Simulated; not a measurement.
Consider the redistribution: `[BH2][Al]([CH3])[CH2]C` + `CBCC` → `[BH2][Al]([CH3])[CH3]` + `CCBCC`.

Gas-phase electronic energies from the program, PBE0-D4/def2-TZVP geometries. CCSD(T)/CBS adds triple-zeta CCSD(T) − MP2 to the extrapolated MP2 energy (def2 sets, frozen cores). DFT in def2-TZVPP. B3LYP here is the variant with VWN-RPA as its local correlation; programs differ in this. One conformer a species, not always the lowest.

**Question.** Is it downhill or uphill in electronic energy at CCSD(T)/CBS, and by how much? (Estimate.)

**Answer.** The calculation gave: Downhill: ΔE = -1.8 kcal/mol.

**Question.** What do these levels give: PBE-D4, r2SCAN-D4, PBE0-D4, B3LYP-D4, ωB97X-V, PBE, HF/def2-TZVPP, MP2/def2-TZVPP, CCSD/def2-TZVPP, HF/CBS(def2), MP2/CBS(def2), CCSD/CBS(def2)? (An estimate is asked.)

**Answer.** The calculation gave: PBE-D4 -1.5, r2SCAN-D4 -1.7, PBE0-D4 -1.6, B3LYP-D4 -1.5, ωB97X-V -1.7, PBE -1.8, HF/def2-TZVPP -2.5, MP2/def2-TZVPP -1.7, CCSD/def2-TZVPP -1.9, HF/CBS(def2) -2.5, MP2/CBS(def2) -1.7, CCSD/CBS(def2) -1.9 kcal/mol.

Largest T1 diagnostic among the species: 0.010.

Wall-clock times of runs on species here (12 to 16 atoms): PBE-D4/def2-TZVPP single point (4 runs), 2.8 to 16 s each; CCSD(T)/def2-TZVPP single point (4 runs), 5.4 to 20 min each. They ran on 2 to 4 threads of various AMD EPYC and Arm Neoverse processors (where recorded). Some hosts were shared, so the times are rough. The program was a development build.
